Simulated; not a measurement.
Total energies of `Sc1ccc(C#Cc2ccc(C#Cc3ccccc3)cc2)cc1` from the program at PBE-D4/def2-TZVP, gas phase (1 Eh = 27.2114 eV = 2625.5 kJ/mol). The reference geometry is relaxed at r2SCAN-D4/def2-SVP.

```
                state                       geometry  energy (Eh)
     charge 0 singlet                      reference  -1243.96291
     charge 1 doublet                      reference  -1243.70388
     charge 1 doublet  relaxed at r2SCAN-D4/def2-SVP  -1243.72715
    charge -1 doublet                      reference  -1243.98522
free S atom (triplet)                              –   -397.93833
free C atom (triplet)                              –    -37.79597
free H atom (doublet)                              –     -0.49962
```

Single mean-field runs in def2-TZVP are fitted with def2-universal-jkfit.

Work out the vertical ionisation energy to the doublet.

E(charge 1 doublet) − E(charge 0 singlet) = -1243.70388 − (-1243.96291) = 0.25903 Eh = 7.05 eV. For comparison, −ε of the highest occupied level is 5.30 eV at this level, 1.75 eV less.

Work out the vertical electron affinity, to the doublet.

E(charge 0 singlet) − E(charge -1 doublet) = -1243.96291 − (-1243.98522) = 0.02231 Eh = 0.61 eV. The basis lacks diffuse functions, which makes affinities too small.

Give the fundamental gap IE − EA, the Mulliken electronegativity (IE + EA)/2 and the hardness (IE − EA)/2.

From the values in Eh: IE − EA = 0.25903 − 0.02231 = 0.23672 Eh = 6.44 eV; (IE + EA)/2 = 3.83 eV; (IE − EA)/2 = 3.22 eV. The HOMO–LUMO gap of the same run is 3.01 eV, 3.43 eV smaller than the fundamental gap.

How much does the charge 1 doublet relax, and what is the adiabatic ionisation energy?

Relaxation: -1243.70388 − (-1243.72715) = 0.02327 Eh = 0.63 eV. Adiabatic ionisation energy: 0.23576 Eh = 6.42 eV, without zero-point energy. 

What is the binding energy per atom against free atoms?

Atoms: 1 × (-397.93833) + 22 × (-37.79597) + 14 × (-0.49962) = -1236.44435 Eh. Binding: -1236.44435 − (-1243.96291) = 7.51856 Eh = 204.59 eV, or 5.53 eV for each of 37 atoms (no zero-point energy, no counterpoise term).

At PBE-D4/def2-TZVP the gap within one spin of the charge 1 doublet nearly closes, so an electron or hole may be smeared out by delocalisation error. At PBE-D4/def2-TZVP the gap within one spin of the charge -1 doublet nearly closes, so an electron or hole may be smeared out by delocalisation error. At PBE-D4/def2-TZVP the highest occupied level of the charge -1 doublet lies above zero (up to 0.97 eV). By energy differences its removal costs 0.61 eV (vertical, to the charge 0 singlet, at PBE-D4/def2-TZVP); self-interaction error and the lack of diffuse functions both raise the level.

Run times: 4 timed runs behind this (PBE-D4/def2-TZVP single point; inputs of 37 atoms) needed 11 to 24 s of wall time each, on one NVIDIA H100 GPU, with 2 threads of AMD EPYC 7R13. Launch command: `dft run in.yaml --threads 2 --pin off --events-out ev --progress --plain --max-ram 32768MiB --backend cuda --devices 0, --max-vram 18GiB`. The hosts and some GPUs were shared with other jobs. The program was a development build.
